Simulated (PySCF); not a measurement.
**ThO2, singlet: structure and spectrum**

These are results of PBE0/[Th Stuttgart RSC 1997 with ECP60, O def2-SVP], scalar-relativistic core potentials, density fitting, no spin–orbit coupling, PySCF, not measurements.

The structure is a minimum.

```xyz
3
charge 0 multiplicity 1, angstrom
Th    0.0000    0.0000   -0.1172
O     1.6223    0.0000    0.8509
O    -1.6223    0.0000    0.8509
```

- Point group: C2v
- Bond lengths: Th–O 1.889 Å (×2)
- Bond angles: O–Th–O 118.4°
- Enthalpy at 298.15 K above 0 K: 11.97 kJ/mol
- Dipole moment: 6.79 D
- Principal quadrupole moments (Buckingham, traceless) about the centre of mass: -19.11, 3.93, 15.18 D Å
- Entropy at 298.15 K and 1 bar: 285.3 J/(mol K)
- Rotational constants: 0.6399, 0.2002, 0.1525 cm⁻¹
- Highest occupied level: -6.60 eV
- Lowest empty level: -2.26 eV
- Principal polarisabilities: 30.9, 43.9, 52.1 bohr³
- Heat capacity Cp at 298.15 K: 46.4 J/(mol K)
- Zero-point energy: 10.7 kJ/mol
- Rotational symmetry number: 2

Harmonic modes (masses in u: Th 232.038, O 15.995):
```csv
symmetry,ω (cm⁻¹),IR (km/mol),μ (u),type
a1,154,39.0,17.36,bend
b2,796,382,17.50,stretch
a1,845,124,16.56,stretch
```

In C2v the vibrations span 2a1 + b2. Here b1 is antisymmetric to the molecular plane and b2 lies in it.

Charges (e):
```
atom  Mulliken  Löwdin  polar tensor  Mayer order to Th1
 Th1      1.00    0.00          2.21                   –
O2,3     -0.50    0.00         -1.10                2.23
```

Mulliken populations on Th1 (electrons outside its core potential): s 4.07, p 12.06, d 11.84, f 1.03.

Outer orbital energies (eV). occupied: -19.89, -18.07, -8.70, -8.57, -8.54, -7.78, -7.20, -6.60; empty: -2.26, -0.72, -0.64, 0.30.

Formally Th is in oxidation state +4, with 0 electrons left for the f, d and s shells; the Mulliken f population is 1.03.

This need not be the most stable arrangement of these atoms. No spin–orbit coupling is included, which matters more the heavier the element.

The final relaxation and frequency run took of the order of 90 core-seconds on a shared host.
